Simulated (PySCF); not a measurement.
Static polarisabilities and like-pair C6 coefficients by linear response at B3LYP/def2-SVPD (PySCF, frozen core in the response, non-relativistic, gas phase), PBE0-D3(BJ)/def2-SVP geometries, one conformer each; atomic units unless stated. Spin–orbit coupling is left out although an atom past zinc is present.

```
label                      species      α    C6
    P           `O=S=NC1=CC=CC=C1`  110.4  3842
    Q           `C(C)c1cc(ccc1)Cl`  109.4  4499
    R         `ClCC1=CC2(C=C1)CC2`  109.1  4489
    S  `CC[SiH2][N]([SiH3])[GeH3]`  117.4  4955
    T             `FC1=COC(F)=CC1`   60.5  1650
    U        `C#C[C@]1(CCl)C=CCC1`  104.4  4354
```

**Question.** Estimate the unlike-pair coefficients by the rule C6(AB) = 2·C6(AA)·C6(BB) / [C6(AA)·αB/αA + C6(BB)·αA/αB], and compare with the geometric mean, for PQ, QR, QS, RS, RT, ST, SU and TU.

**Answer.** 
| pair | combination rule | geometric mean | ratio |
| --- | --- | --- | --- |
| PQ | 4142 | 4157 | 0.996 |
| QR | 4494 | 4494 | 1.000 |
| QS | 4720 | 4721 | 1.000 |
| RS | 4715 | 4716 | 1.000 |
| RT | 2711 | 2721 | 0.996 |
| ST | 2841 | 2859 | 0.994 |
| SU | 4638 | 4645 | 0.999 |
| TU | 2675 | 2680 | 0.998 |

The rule is exact for one-pole polarisabilities and never exceeds the geometric mean; the two meet where both partners have the same effective excitation energy. These unlike-pair values are estimates, not computed integrals.

Time and hardware: 6 timed runs behind this (TDDFT B3LYP/def2-SVPD; inputs of 12 to 19 atoms) took 49 s to 2.3 min of wall time each (median 68 s), on one thread (processor not recorded).
